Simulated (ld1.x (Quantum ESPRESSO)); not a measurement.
## Logarithmic derivatives: francium, ultrasoft

| Item | Value |
| --- | --- |
| Element | francium (Fr) |
| Generator | ld1.x (Quantum ESPRESSO) 7.5 |
| Type | ultrasoft |
| Functional | PBE |
| Relativity | fully relativistic |
| Frozen core | [Xe] 4f14 5d10 |
| Valence charge | 9 |
| Reference configuration | 6s2 6p6 6d0 7s0 7p1 |
| Partial waves | 6s (bound): rcut 3.30, rcutus 3.55 bohr; 7s (bound, empty): rcut 3.30, rcutus 3.55 bohr; 6p (bound): rcut 3.30, rcutus 4.40 bohr; 7p (bound): rcut 3.30, rcutus 4.40 bohr; 6d (bound, empty): rcut 3.25, rcutus 4.15 bohr; 6d channel at 3.65 Ry: rcut 3.25, rcutus 4.15 bohr |
| Local potential | all-electron potential smoothed inside 4.05 bohr (lloc = -1) |
| Core correction | a·sin(br)/r model core, default radius (core density twice the valence density) |
| Augmentation charge | PSQ, inside the norm-conserving radii |

Open shells are filled in proportion to 2j + 1 (rel_dist='average').

The phase is arctan(r·u′/u) with u = r·R(r), unwrapped; energies in Ry, scanned from -4 to 5 Ry. A pole is an energy at which the radial function vanishes at the test radius. The pseudo phase is shifted by a multiple of π to meet the all-electron one at the reference energy, and phase errors are pseudo minus all-electron; the curves can meet again beyond the range given. Levels narrower than the energy grid can be missing from the lists of poles.

Task: For each channel, where are the poles, and over which energies does the pseudopotential scatter like the atom?

Result:

```json
{"channel": "s", "radius (bohr)": "4.72", "reference energy (Ry)": "-0.21", "poles, all-electron": "-2.19, 0.47, 3.36", "poles, pseudo": "-2.19, 0.48, 3.78", "unbroken range about the reference energy with phases within 0.05 rad": "below 1.4", "phase error 1 Ry above the reference energy (rad)": "+0.006"}
{"channel": "p1/2", "radius (bohr)": "4.72", "reference energy (Ry)": "-0.10", "poles, all-electron": "-1.23, 0.98, 4.01", "poles, pseudo": "-1.23, 1.11", "unbroken range about the reference energy with phases within 0.05 rad": "below 1.4", "phase error 1 Ry above the reference energy (rad)": "+0.024"}
{"channel": "p3/2", "radius (bohr)": "4.72", "reference energy (Ry)": "-0.09", "poles, all-electron": "-0.87, 1.27, 4.46", "poles, pseudo": "-0.87, 1.42", "unbroken range about the reference energy with phases within 0.05 rad": "below 1.7", "phase error 1 Ry above the reference energy (rad)": "+0.019"}
{"channel": "d3/2", "radius (bohr)": "4.72", "reference energy (Ry)": "-0.08", "poles, all-electron": "0.26, 2.39", "poles, pseudo": "0.28, 2.52", "unbroken range about the reference energy with phases within 0.05 rad": "below 0.6", "phase error 1 Ry above the reference energy (rad)": "+0.174"}
{"channel": "d5/2", "radius (bohr)": "4.72", "reference energy (Ry)": "-0.07", "poles, all-electron": "0.30, 2.47", "poles, pseudo": "0.33, 2.61", "unbroken range about the reference energy with phases within 0.05 rad": "below 0.7", "phase error 1 Ry above the reference energy (rad)": "+0.151"}
```

The ghost test of this file was not conclusive. Its overlap operator is not positive definite in a basis up to 400 Ry (lowest eigenvalue p1/2 -0.0042, p3/2 -0.02, d5/2 -0.03), so the file is unfit for use: the generalised eigenproblem breaks down once the basis is large enough, and its test numbers describe a broken file.

Phases in the p1/2 channel:

```
E (Ry)  all-electron  pseudo
 -4.00         1.461   1.461
 -3.52         1.453   1.453
 -3.04         1.443   1.443
 -2.56         1.429   1.430
 -2.08         1.410   1.411
 -1.60         1.375   1.377
 -1.12        -1.747  -1.746
 -0.64        -1.867  -1.865
 -0.16        -2.228  -2.228
  0.32        -4.292  -4.274
  0.80        -4.662  -4.639
  1.28        -4.781  -4.740
  1.76        -4.917  -4.808
  2.24        -5.639  -4.885
  2.72        -7.564  -5.039
  3.20        -7.754  -5.735
  3.68        -7.822  -7.339
  4.16        -7.867  -7.635
  4.64        -7.909  -7.729
```

Run time: the calculation behind this took 2.8 s of wall time on one thread (processor not recorded).
